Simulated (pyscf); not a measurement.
O=SiH–OH (SMILES O=[SiH]O) -> O=SiH–OH (SMILES O=[SiH]O) (hydrogen shift; singlet surface; H–O broken, H–O formed). Structures and frequencies: ωB97X-D3(BJ)/def2-SVP in PySCF. MP2 and CC: frozen core, UHF for open shells. ΔMP2 is the change of the MP2 total energy from the triple- to the quadruple-zeta basis. Energies in kcal/mol from the reactant's lowest minimum found.

```json
[
 {"level": "PBE/def2-TZVP", "barrier": "36.7", "reaction energy": "0.0"},
 {"level": "r²SCAN/def2-TZVP", "barrier": "39.8", "reaction energy": "0.0"},
 {"level": "M06-2X/def2-TZVP", "barrier": "43.2", "reaction energy": "0.0"},
 {"level": "HF/def2-TZVP", "barrier": "56.8", "reaction energy": "0.0"},
 {"level": "CCSD/def2-TZVPP", "barrier": "46.8", "reaction energy": "0.0"},
 {"level": "CCSD(T)/def2-TZVPP", "barrier": "?", "reaction energy": "0.0"},
 {"level": "CCSD(T)/def2-TZVPP + ΔMP2(QZVPP)", "barrier": "?", "reaction energy": "0.0"}
]
```

Problem. What belongs in the gaps?

Solution. 
- CCSD(T)/def2-TZVPP, barrier: 44.2
- CCSD(T)/def2-TZVPP + ΔMP2(QZVPP), barrier: 43.9

At the saddle there is also a short H–Si contact that neither side keeps: the hydrogen passes between the two oxygens in a four-membered ring with Si. One saddle was located; it need not be the lowest between these sides. The CCSD(T) − MP2 part came from the unnamed code, without density fitting, on the same reference.
